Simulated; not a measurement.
Fractional charge and spin in the 6p shell of americium: the spin-up occupation runs from 2 to 3 and the spin-down occupation from 2 to 3; the fullest corner is Am+, [Hg] 5f(up 3.5, down 3.5) 7s(up 0.5, down 0.5) 6p(up 3, down 3). All-electron calculation, scalar-relativistic Kohn-Sham, BLYP, spin-polarised, spherical densities, point nucleus. Program: a radial shooting solver on a logarithmic mesh with Libxc functionals. Energy (eV) minus the two flat planes that join the four corners (they meet along the diagonal where the two added fractions sum to one electron); zero is where a piecewise linear energy would lie.

| down \ up | 2 | 2.25 | 2.5 | 2.75 | 3 |
|---|---|---|---|---|---|
| 2 | 0.000 | -1.061 | -1.409 | -1.051 | 0.000 |
| 2.25 | -1.061 | -1.365 | -0.966 | 0.125 | -0.981 |
| 2.5 | -1.409 | -0.966 | 0.167 | -0.899 | -1.298 |
| 2.75 | -1.051 | 0.125 | -0.899 | -1.258 | -0.965 |
| 3 | 0.000 | -0.981 | -1.298 | -0.965 | 0.000 |

Corners above the fullest one (they belong to Am2+ and the next ion): (up 3, down 2) 34.065 eV, (up 2, down 3) 34.065 eV, (up 2, down 2) 79.642 eV. With half an added electron in each spin the energy lies 0.167 eV from the planes, and with half an added electron in spin up alone -1.409 eV. The planes are only a guide here: the flat-plane condition holds for ground states with one frontier orbital, while this shell lies below other occupied shells, so the corners above the fullest one are inner-hole states and not the ground states of those ions.

Run times: 15 timed runs behind this took 0.42 to 0.43 s of wall time each (median 0.42 s), on one thread (processor not recorded).
